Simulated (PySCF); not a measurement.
Finite-field polarisability of In+ (indium, charge +1)

[Kr] 4d10 5s2, closed-shell 1S. Calculation: PySCF 2.14, in aug-cc-pVTZ-DK3 (8s7p5d2f, 68 functions); the spin-free X2C one-electron Hamiltonian (Gaussian nucleus). Frozen: [Kr] 4d10. Energy changes in a uniform field (μhartree):

```
axis  F (au)        HF       MP2      CCSD   CCSD(T)
   x  0.0026   -99.214   -96.064   -93.762   -93.762
   x  0.0052  -396.946  -384.345  -375.145  -375.145
```

Q: Derive α along x at CCSD(T) from the two fields.

A: With ΔE = −αF²/2 − γF⁴/24, α = −(16 ΔE(F) − ΔE(2F))/(6F²) = 27.74 bohr³.

Q: And the mean polarisability at each level?

A: HF 29.35, MP2 28.42, CCSD 27.74, CCSD(T) 27.74 bohr³.
